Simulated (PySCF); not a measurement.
**A series of derivatives of [SiH3]n1ccnc1**

Parent skeleton `[SiH3:1][n:2]1[cH:3][cH:4][n:5][cH:6]1`; one hydrogen on atom 3 is replaced by X. Hydrogens on one atom are averaged.

How the numbers were obtained: PBE0-D3(BJ)/def2-SVP structure, shieldings: GIAO PBE0/pcSseg-1, in PySCF (one conformer, relativity neglected, equivalent nuclei averaged, gas phase).

Chemical shifts δ = σref − σ; ²⁹Si (351.99 ppm) and ¹³C (184.41 ppm) and ¹H (31.27 ppm) vs TMS; NH3 for ¹⁵N (265.67 ppm), all at this level.

Parent (X = H): Si1 -49.7, N2 175.7, C3 124.3, C4 139.6, N5 311.7, C6 145.0, H(Si1) 5.03, H(C4) 7.41, H(C6) 7.27 ppm. Effects are Δδ = δ(X) − δ(H), positive for deshielding.

**Question.** Order these by the shift of N5, most shielded first.
A. X = F
B. X = OCHO
C. X = CH2F
D. X = COOCH3

**Answer.** B (-7.5 ppm), C (+0.0 ppm), A (+1.7 ppm), D (+5.3 ppm).

**Question.** Order these by the shift of N2, most shielded first.
A. X = F
B. X = OCHO
C. X = SCH3
D. X = allyl
E. X = SO3H
F. X = COOCH3

**Answer.** A (-5.4 ppm), B (+0.0 ppm), C (+1.7 ppm), D (+5.8 ppm), E (+11.3 ppm), F (+17.6 ppm).

**Question.** Order these by the shift of H(C6), most shielded first.
A. X = F
B. X = SO2CH3
C. X = OCHO

**Answer.** A (-0.46 ppm), C (-0.07 ppm), B (+0.19 ppm).

Experimental scales use liquid or dissolved standards, which lie at an offset from isolated NH3 (liquid NH3: subtract about 20 ppm). Unscaled 15N shifts of sp2 nitrogen come out 20 to 40 ppm too high even then.

Timing: 10 timed runs behind this (PBE0/pcSseg-1 NMR shielding; inputs of 12 to 19 atoms) needed 13 to 64 s of wall time each (median 45 s), on one thread of various Arm Neoverse and Intel Xeon processors. The hosts were shared, so the times are rough.
